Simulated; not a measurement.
Cost and result up the ladder for RuCp(CO)2 (C7H5O2Ru) (15 atoms). Total charge 0; doublet. Geometry: PBE-D4/def2-SVP.

```xyz
15

Ru   -0.682    0.569   -0.081
C    -0.199   -1.651    0.045
C    -0.097   -1.128    1.375
C     0.921   -0.119    1.380
C     1.486   -0.046    0.051
C     0.795   -0.991   -0.773
H    -0.880   -2.443   -0.286
H    -0.717   -1.422    2.231
H     1.246    0.465    2.250
H     2.308    0.606   -0.266
H     0.995   -1.190   -1.832
C    -1.821    0.659   -1.556
O    -2.480    0.678   -2.520
C    -0.525    2.428   -0.020
O    -0.351    3.582    0.002
```

The program on 4 threads of Arm Neoverse V2 on a shared host. Times are rough, and most runs start from the orbitals of an earlier one. ωB97M-V/def2-TZVP serves as the yardstick here, not as an exact answer. Differences are given only for rows in sets of like size (and for xTB, whose basis is part of the method), since another set adds its own error. Binding counts from free atoms at the same level (Ru quintet, C triplet, H doublet, O triplet; other spins of the atoms weren't run), without zero-point energy or a counterpoise term.

In the def2 sets Ru takes a core potential; there is no spin–orbit coupling. HSE06 is defined as in plane-wave codes, on full-range PBE exchange. Correlated methods freeze 9 core orbitals; core or outer-core shells of Ru are correlated, in sets that lack core-valence functions.

Run but left out: HF/STO-3G (⟨S²⟩ 1.09, where a pure state has 0.75).

Correlated methods converge slowly with the basis.

| level | functions | wall time |
| --- | --- | --- |
| PBE-D4/def2-SVP | 182 | 6 s |
| PBE0-D4/def2-SVP | 182 | 8 s |
| PBE-D4/def2-TZVP | 349 | 13 s |
| HSE06-D4/def2-TZVP | 349 | 30 s |
| r2SCAN-D4/def2-TZVP (with forces) | 349 | 32 s |
| MP2/def2-TZVP | 349 | 32 s |
| PBE0-D4/def2-TZVP | 349 | 36 s |
| ωB97M-V/def2-TZVP | 349 | 74 s |

(1) Estimate what each level gives for the binding energy per atom (eV).

Results:

(1) 
```tsv
level	binding energy per atom (eV)	difference from ωB97M-V/def2-TZVP (eV)
PBE-D4/def2-SVP	5.54	–
PBE0-D4/def2-SVP	5.31	–
PBE-D4/def2-TZVP	5.47	0.28
HSE06-D4/def2-TZVP	5.26	0.07
r2SCAN-D4/def2-TZVP (with forces)	5.26	0.07
MP2/def2-TZVP	5.35	0.16
PBE0-D4/def2-TZVP	5.25	0.06
ωB97M-V/def2-TZVP	5.19	0.00
```
